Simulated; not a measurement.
Np II, configuration [Rn] 5f5 7s1 (not the ground configuration). Method: Dirac Kohn-Sham, PBE, spin-unpolarised, spherical densities, finite nucleus; open shells fill j = l - 1/2 first; Fermi nuclear charge, rms radius 5.7436 fm; computed with a radial shooting solver on a logarithmic mesh with Libxc functionals.

Unscreened Slater integrals over Kohn-Sham orbitals (cm^-1). Large and small components are both included. Empty in this configuration: 5f7/2.

| integral | value |
|---|---|
| F0(5f5/2,5f5/2) | 137300 |
| F2(5f5/2,5f5/2) | 65729 |
| F4(5f5/2,5f5/2) | 42108 |
| F0(5f5/2,7s1/2) | 64236 |
| G3(5f5/2,7s1/2) | 5142.0 |
| F0(5f5/2,6p3/2) | 115000 |
| F2(5f5/2,6p3/2) | 51586 |
| G2(5f5/2,6p3/2) | 36733 |
| G4(5f5/2,6p3/2) | 26447 |
| F0(5f5/2,6p1/2) | 126360 |
| G2(5f5/2,6p1/2) | 47017 |
| F0(5f5/2,5f7/2) | 134560 |
| F2(5f5/2,5f7/2) | 64163 |
| F4(5f5/2,5f7/2) | 41035 |
| G2(5f5/2,5f7/2) | 64090 |
| G4(5f5/2,5f7/2) | 40999 |
| G6(5f5/2,5f7/2) | 29803 |
| F0(7s1/2,7s1/2) | 51450 |
| F0(7s1/2,6p3/2) | 62617 |
| G1(7s1/2,6p3/2) | 7606.7 |
| F0(7s1/2,6p1/2) | 63691 |
| G1(7s1/2,6p1/2) | 4367.3 |
| F0(7s1/2,5f7/2) | 63923 |
| G3(7s1/2,5f7/2) | 5636.7 |
| F0(6p3/2,6p3/2) | 104750 |
| F2(6p3/2,6p3/2) | 57083 |
| F0(6p3/2,6p1/2) | 111680 |
| G2(6p3/2,6p1/2) | 57240 |
| F0(6p3/2,5f7/2) | 113430 |
| F2(6p3/2,5f7/2) | 51501 |
| G2(6p3/2,5f7/2) | 37631 |
| G4(6p3/2,5f7/2) | 26926 |
| F0(6p1/2,6p1/2) | 120830 |
| F0(6p1/2,5f7/2) | 124330 |
| G4(6p1/2,5f7/2) | 33430 |
| F0(5f7/2,5f7/2) | 131950 |
| F2(5f7/2,5f7/2) | 62729 |
| F4(5f7/2,5f7/2) | 40063 |
| F6(5f7/2,5f7/2) | 29102 |

Run time: the run behind this took 0.19 s (wall time) on one thread (processor not recorded).
